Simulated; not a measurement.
`CN([SiH2]O)[SiH2]Cl` + `F[Si](F)(Cl)O[SiH3]` → `F[Si](F)(Cl)O[SiH2]Cl` + `CN([SiH3])[SiH2]O`  (redistribution)

Gas-phase electronic energies from the program, PBE0-D4/def2-TZVP geometries. CCSD(T)/CBS adds triple-zeta CCSD(T) − MP2 to the extrapolated MP2 energy (def2 sets, frozen cores). This one scheme is used for every species. DFT in def2-TZVPP. One conformer a species, not always the lowest.

`CN([SiH2]O)[SiH2]Cl`:

Cartesian coordinates in Å:
```
C -1.381 0.482 0.967
N -0.370 0.104 -0.020
Si 0.925 1.221 -0.312
O 2.226 0.402 -0.882
Si -0.318 -1.488 -0.636
Cl 1.010 -2.693 0.417
H -0.944 0.636 1.959
H -2.143 -0.295 1.053
H -1.892 1.405 0.676
H 0.600 2.211 -1.366
H 1.183 1.922 0.976
H 2.598 -0.290 -0.331
H -1.653 -2.104 -0.469
H 0.158 -1.513 -2.033
```

`F[Si](F)(Cl)O[SiH3]`:

Z-matrix (Å, degrees):
```
Si
F 1 1.574
Cl 1 2.011 2 108.9
F 1 1.574 2 107.0 3 117.6
O 1 1.587 2 110.5 3 -122.1
Si 5 1.645 1 158.2 2 -58.5
H 6 1.480 5 107.7 1 179.5
H 6 1.482 5 109.1 1 59.7
H 6 1.482 5 109.1 1 -60.6
```

`F[Si](F)(Cl)O[SiH2]Cl`:

Z-matrix (Å, degrees):
```
Si
F 1 1.571
Cl 1 2.013 2 109.1
F 1 1.570 2 107.5 3 118.4
O 1 1.599 2 110.2 3 -123.3
Si 5 1.635 1 147.7 2 89.4
Cl 6 2.042 5 109.6 1 -39.3
H 6 1.476 5 109.3 1 79.2
H 6 1.474 5 107.7 1 -157.5
```

`CN([SiH3])[SiH2]O`:

```xyz
14

C    -0.945   -0.233    1.228
N    -0.283    0.014   -0.050
Si   -0.695   -1.065   -1.339
Si    0.968    1.189   -0.140
O     2.476    0.671    0.276
H    -0.812    0.619    1.901
H    -0.557   -1.126    1.733
H    -2.023   -0.371    1.092
H    -2.163   -1.012   -1.591
H     0.054   -0.656   -2.552
H    -0.361   -2.477   -0.999
H     1.104    1.617   -1.547
H     0.567    2.287    0.782
H     2.671    0.543    1.205
```

| level | ΔE (kJ/mol) |
| --- | --- |
| r2SCAN-D4 | 1.1 |
| PBE0-D4 | 0.8 |
| ωB97X-V | 1.8 |
| ωB97M-V | 1.4 |
| r2SCAN | 1.0 |
| CCSD/def2-TZVPP | 1.2 |
| SCS-MP2/def2-QZVPP | 1.7 |
| CCSD/CBS(def2) | 1.5 |

Task: What does CCSD(T)/CBS give? (An estimate is asked.)

Result: The calculation gave: +1.0 kJ/mol. The listed levels differ from it by 0.1, -0.2, 0.8, 0.4, 0.0, 0.2, 0.7, 0.5 kJ/mol.

Largest T1 diagnostic among the species: 0.011.

In def2-TZVPP, CCSD(T) changes the Hartree–Fock value by −3.4 kJ/mol (the triples alone add −0.5 kJ/mol) and MP2 changes it by −3.0 kJ/mol.

CCSD(T)/CBS has its own doubt, a few kJ/mol and more with outer-core shells, so smaller differences from it don't rank the levels.

Wall-clock times of runs on species here (9 to 14 atoms): PBE0-D4/def2-TZVPP single point (4 runs), 1.6 to 10 s each on 2 to 4 threads, plus one NVIDIA H100 GPU for 3 of the runs; wB97X-V/def2-TZVPP single point (4 runs), 2.3 to 9.5 s each on 2 to 4 threads, plus one NVIDIA H100 GPU for 3 of the runs; MP2/def2-QZVPP single point (3 runs), 4.7 to 22 s each on 2 to 4 threads, plus one NVIDIA H100 GPU for 2 of the runs; PBE0-D4/def2-TZVP vibrational analysis (2 runs), 37 s to 2.7 min each on 3 to 4 threads, plus one NVIDIA H100 GPU for one of the runs. They ran on AMD EPYC 7R13 or Intel Xeon Platinum 8259CL (where recorded). Some hosts and some GPUs were shared, and the program was a development build.
